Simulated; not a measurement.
Reactions of `C=[CH][GeH]1[CH2][CH2]1`.

Isolated molecules relaxed with PBE0-D4/def2-TZVP; ΔE leaves out vibrations. CBS: MP2 limit from def2 TZ/QZ plus the TZ coupled-cluster correction, frozen cores. This one scheme is used for every species, atoms too. No spin–orbit coupling; open shells (•) take unrestricted orbitals. Spin–orbit coupling would lower the free atoms: a little for C; clearly for Ge. Bonds to Ge are less sure, by a few kJ/mol each and by 10 to 20 or more in all where they break to atoms, as the def2 sets lack core-valence functions. Scalar relativity is left out up to krypton. One conformer a species, not always the lowest.

Order these by ΔE at CCSD(T)/CBS, lowest first. (An estimate is asked.)
A. `C=[CH][GeH]1[CH2][CH2]1` + `CBO` → `C=COBC` + `[CH2]1[CH2][GeH2]1`
B. `C=[CH][GeH]1[CH2][CH2]1` + H–F → `[F][GeH]1[CH2][CH2]1` + `C=C`
C. `C=[CH][GeH]1[CH2][CH2]1` → 4 C• + Ge• + 8 H•
D. `C=[CH][GeH]1[CH2][CH2]1` → `C=[CH][GeH2][CH]=C`
E. `C=[CH][GeH]1[CH2][CH2]1` + CH₄ → `[CH3][GeH]1[CH2][CH2]1` + `C=C`

B (-0.45 eV), D (-0.35 eV), E (+0.08 eV), A (+0.66 eV), C (+51.25 eV).

Largest T1 diagnostic: 0.013, for `C=COBC`.

Wall times of runs on species here: PBE0-D4/def2-TZVP relaxation (10 runs), 0.76 to 35 s each. They ran on 2 to 4 threads of various AMD EPYC, Arm Neoverse and Intel Xeon processors (where recorded), plus one NVIDIA H100 GPU for one of the runs. Some shared hosts and GPUs; development build.
